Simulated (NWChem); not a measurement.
System: BH₂OClF₂; SMILES of its parts FB(Cl)F.O

Input file for NWChem:

```
start job
memory heap 200 mb stack 900 mb global 1100 mb
geometry units angstroms noautosym nocenter noautoz
  B      0.242587     0.230935     0.003117
  F      0.709551     0.766199     1.167027
  F      0.752447     0.771191    -1.139587
  Cl    -0.060689    -1.545201    -0.003755
  O     -1.382426     0.969868    -0.028601
  H     -1.319338     1.607052    -0.771788
  H     -1.396301     1.517388     0.785068
end
basis spherical
  * library def2-svpd
end
dft
  xc hfexch
  iterations 150
end
property
  response 1 0.0
end
task dft property
```

Parts of the log:

```
             Northwest Computational Chemistry Package (NWChem) 7.3.0
             --------------------------------------------------------

                             Geometry "geometry" -> ""
                             -------------------------

 Output coordinates in angstroms (scale by  1.889725989 to convert to a.u.)

  No.       Tag          Charge          X              Y              Z
 ---- ---------------- ---------- -------------- -------------- --------------
    1 B                    5.0000     0.24258700     0.23093500     0.00311700
    2 F                    9.0000     0.70955100     0.76619900     1.16702700
    3 F                    9.0000     0.75244700     0.77119100    -1.13958700
    4 Cl                  17.0000    -0.06068900    -1.54520100    -0.00375500
    5 O                    8.0000    -1.38242600     0.96986800    -0.02860100
    6 H                    1.0000    -1.31933800     1.60705200    -0.77178800
    7 H                    1.0000    -1.39630100     1.51738800     0.78506800

 Effective nuclear repulsion energy (a.u.)     231.0647385823

  xc_inp: hfexch multiplicative factor not found.
                              NWChem Property Module
                              ----------------------

                                 NWChem DFT Module
                                 -----------------

 Summary of "ao basis" -> "ao basis" (spherical)
 ------------------------------------------------------------------------------
       Tag                 Description            Shells   Functions and Types
 ---------------- ------------------------------  ------  ---------------------
 B                         def2-svpd                 8       20   4s2p2d
 F                         def2-svpd                 9       23   4s3p2d
 Cl                        def2-svpd                11       27   5s4p2d
 O                         def2-svpd                 9       23   4s3p2d
 H                         def2-svpd                 4        8   2s2p

            General Information
            -------------------
          SCF calculation type: DFT
          Wavefunction type:  closed shell.
          No. of atoms     :     7
          No. of electrons :    50
           Alpha electrons :    25
            Beta electrons :    25
          Charge           :     0
          Spin multiplicity:     1
          Use of symmetry is: off; symmetry adaption is: off
          Maximum number of iterations: 150
          AO basis - number of functions:   132
                     number of shells:    54
          Convergence on energy requested:  1.00D-06
          Convergence on density requested:  1.00D-05
          Convergence on gradient requested:  5.00D-04

              XC Information
              --------------
                     Hartree-Fock (Exact) Exchange  1.000

      Superposition of Atomic Density Guess
      -------------------------------------

 Sum of atomic energies:        -758.12105099

      Non-variational initial energy
      ------------------------------

 Total energy =    -759.404110
 1-e energy   =   -1508.717883
 2-e energy   =     518.249034
 HOMO         =      -0.452873
 LUMO         =       0.027516

   convergence    iter        energy       DeltaE   RMS-Dens  Diis-err
 ---------------- ----- ----------------- --------- --------- ---------
 d= 0,ls=0.0,diis     1   -758.8105692964 -9.90D+02  9.64D-03  8.13D-01
 d= 0,ls=0.0,diis     2   -758.8840103659 -7.34D-02  2.35D-03  2.08D-01
 d= 0,ls=0.0,diis     3   -758.9012312923 -1.72D-02  8.02D-04  5.13D-03
 d= 0,ls=0.0,diis     4   -758.9019884260 -7.57D-04  1.97D-04  3.04D-04
 d= 0,ls=0.0,diis     5   -758.9020468015 -5.84D-05  5.65D-05  3.19D-05
  Resetting Diis
 d= 0,ls=0.0,diis     6   -758.9020533882 -6.59D-06  2.14D-05  3.43D-06
 d= 0,ls=0.0,diis     7   -758.9020542805 -8.92D-07  4.74D-06  2.88D-07

         Total DFT energy =     -758.902054280509
      One electron energy =    -1511.716370643439
           Coulomb energy =      582.328515878180
    Exchange-Corr. energy =      -60.578938097596
 Nuclear repulsion energy =      231.064738582346

 Numeric. integr. density =        0.000000000000

                       DFT Final Molecular Orbital Analysis
                       ------------------------------------

 Vector   23  Occ=2.000000D+00  E=-5.404050D-01
              MO Center=  1.2D-02, -9.4D-01, -1.4D-03, r^2= 2.3D+00
   Bfn.  Coefficient  Atom+Function         Bfn.  Coefficient  Atom+Function
  ----- ------------  ---------------      ----- ------------  ---------------
    79      0.468449  4 Cl py                76      0.372517  4 Cl py
     6      0.247126  1 B  py                73      0.219556  4 Cl py
    26     -0.200471  2 F  py                49     -0.200043  3 F  py
     2      0.143889  1 B  s                 29      0.138698  2 F  py
    52      0.138272  3 F  py                69     -0.133368  4 Cl s

[...]

 DFT Linear Response polarizability / au
 Frequency  =       0.0000000 / au
              X              Y              Z
 -----------------------------------------------
 X      31.3599397     -1.0032150     -0.0882444
 Y      -1.0032255     38.0145650     -0.0435074
 Z      -0.0882477     -0.0435041     31.6844530
 -----------------------------------------------
 Eigenvalues =      31.1941001     38.1626554     31.7022022
 Isotropic   =      33.6863192
 Anisotropic =       6.7289073
 -----------------------------------------------

 Magnetic Dipole Response Matrix (nonzero elements):

 Exiting AOResponse driver routine
```

Level: Hartree-Fock/def2-SVPD. The geometry was optimised at PBE-D3(BJ)/def2-SVP.
